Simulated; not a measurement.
Zr₂C₂. The state is a singlet with charge 0. Geometry PBE0-D4/def2-TZVP, basis def2-TZVP.

Cartesian coordinates in Å:
```
Zr 0.325 0.816 -1.582
Zr 1.108 0.288 0.743
C -0.740 -0.320 -0.185
C -0.693 -0.783 1.025
```

```
run  HOMO (eV)  LUMO (eV)
  A      -4.71      -2.28
  B      -5.71      -1.50
  C      -3.90      -3.22
  D      -6.44      -0.93
  E      -3.98      -3.35
```

In the def2 sets Zr takes a core potential; there is no spin–orbit coupling. Another isomer (singlet) lies 0.08 eV lower at r2SCAN-D4/def2-TZVP.

Problem. The runs used CAM-B3LYP, PBE, PBE0, revPBE, ωB97M-V. Estimate which is which.

Solution. A PBE0 (25 % exact exchange); B CAM-B3LYP (range-separated); C revPBE (0 % exact exchange); D ωB97M-V (range-separated); E PBE (0 % exact exchange). Exact exchange lowers occupied and raises empty levels; among semilocal functionals meta-GGAs tend to open the gap a little, and such runs are hard to tell apart. The gap grows from 0.63 eV (PBE) to 5.51 eV (ωB97M-V).

Run times: 5 timed runs behind this (inputs of 4 atoms) needed 1.6 to 24 s of wall time each (median 2 s), on 4 threads of Arm Neoverse V1. Among them: PBE0-D4/def2-TZVP single point, 2 s; wB97M-V/def2-TZVP single point, 24 s. This isn't a like-for-like benchmark. The hosts were shared, and the program was a development build.
